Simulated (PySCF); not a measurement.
C4H4BN, SMILES C#CB1C=NC1.

The structure is a stationary point at B3LYP-D3(BJ)/def2-SVP. The structure was generated by enumeration, and PubChem lists no compound with its InChIKey, so it may never have been made.

Method: TDA-PBE0/def2-SVPD (PySCF 2.14.0).

Vertical excitations. The molecule is in vacuum.

Computed lowest excited states:
```tsv
state	energy (eV)	λ (nm)	f	main pairs
S1	3.76	330	0.031	HOMO→LUMO 87 %
S2	4.33	286	0.001	HOMO−1→LUMO 96 %
S3	5.23	237	0.034	HOMO→LUMO+1 86 %
S4	5.54	224	0.092	HOMO−2→LUMO 67 %
S5	5.78	215	0.006	HOMO−3→LUMO 73 %
S6	6.12	203	0.027	HOMO−1→LUMO+1 55 %, HOMO−4→LUMO 25 %
S7	6.41	193	0.007	HOMO−4→LUMO 61 %, HOMO−1→LUMO+1 28 %
S8	6.53	190	0.001	HOMO→LUMO+2 85 %
S9	6.87	180	0.014	HOMO−2→LUMO+1 59 %, HOMO−2→LUMO+2 11 %, HOMO−1→LUMO+2 9 %
S10	7.08	175	0.007	HOMO→LUMO+3 92 %
T1	2.65	468	0	HOMO→LUMO 89 %
T2	3.95	314	0	HOMO−1→LUMO 88 %
T3	4.08	304	0	HOMO−2→LUMO 77 %
T4	4.32	287	0	HOMO−3→LUMO 53 %, HOMO→LUMO+1 16 %, HOMO−2→LUMO+1 13 %
```
Triplets are in the Tamm–Dancoff approximation.
